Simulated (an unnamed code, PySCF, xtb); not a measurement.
Constitutional and geometric isomers with formula CH8Si3. Isolated molecules, 0 K electronic values unless said otherwise. One relaxed conformer stands for each flexible species; it need not be the lowest. Strings in code marks are SMILES.

Quantity: electronic energy of isomers of CH8Si3 relative to `C1[SiH2][SiH2][SiH2]1`, in kcal/mol. The restricted reference of `C[SiH2][SiH]=[SiH2]` and `C[Si](=[SiH2])[SiH3]` is unstable towards unrestricted orbitals.

Level 1: PBE0-D3(BJ)/def2-TZVP (PySCF)
Level 2: frozen-core MP2/cc-pVTZ // PBE0-D3(BJ)/def2-TZVP (unnamed code)
Level 3: HF/cc-pVTZ // PBE0-D3(BJ)/def2-TZVP (unnamed code)
Level 4: GFN2-xTB (xtb)

| species | level 1 | level 2 | level 3 | level 4 |
|---|---|---|---|---|
| `C[Si](=[SiH2])[SiH3]` | 25.9 | 25.5 | 27.2 | 15.9 |
| `C[SiH2][SiH]=[SiH2]` (C–Si–Si–Si torsion 105°) | 25.0 | 24.2 | 25.7 | 17.3 |
| `[SiH2]=C([SiH3])[SiH3]` | [?] | [?] | 20.1 | [?] |

**Question.** Some entries are withheld; supply them.

**Answer.** 
- `[SiH2]=C([SiH3])[SiH3]`, level 1: 28.4
- `[SiH2]=C([SiH3])[SiH3]`, level 2: 20.4
- `[SiH2]=C([SiH3])[SiH3]`, level 4: 2.91
